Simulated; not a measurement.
Reaction (redistribution): `OC[SiH2]O` + `O[Si](O)(O)[O][GaH2]` → `O[SiH2]O[Si](O)(O)O` + `O[CH2][GaH2]`

Computed with an electronic-structure code on PBE0-D4/def2-TZVP structures; ΔE is electronic, products minus reactants. CCSD(T)/CBS is the MP2 limit (def2-TZVPP, def2-QZVPP) plus CCSD(T) − MP2 in def2-TZVPP, frozen cores. For Ga outer-core shells are correlated without core-valence functions, which leaves a few kJ/mol of doubt a bond. Scalar relativity is left out up to krypton. One conformer a species, not always the lowest. Close contacts that the SMILES don't draw, and that count in the energies: Ga···O 2.20 Å in `O[Si](O)(O)[O][GaH2]`.

```json
{"level": "SCS-MP2/def2-TZVPP", "ΔE (eV)": "-0.20"}
{"level": "HF/CBS(def2)", "ΔE (eV)": "-0.42"}
```

Problem. What does CCSD(T)/CBS give? (An estimate is asked.)

Solution. Computed: -0.21 eV. The listed levels differ from it by 0.01, -0.21 eV.

Largest T1 diagnostic among the species: 0.013.

From PBE to PBE0 (25 % exact exchange), in def2-TZVPP and without D4, ΔE moves by −0.06 eV. In def2-TZVPP, CCSD(T) changes the Hartree–Fock value by +0.23 eV (the triples alone add +0.05 eV) and MP2 changes it by +0.23 eV.

CCSD(T)/CBS has its own doubt, a few kJ/mol and more with outer-core shells, so smaller differences from it don't rank the levels.

Wall times of runs on species here: PBE0-D4/def2-TZVP vibrational analysis (3 runs), 64 s to 2.8 min each. They ran on 2 threads of various AMD EPYC, Arm Neoverse and Intel Xeon processors, plus one NVIDIA H100 GPU for one of the runs. Shared hosts and GPUs; development build.
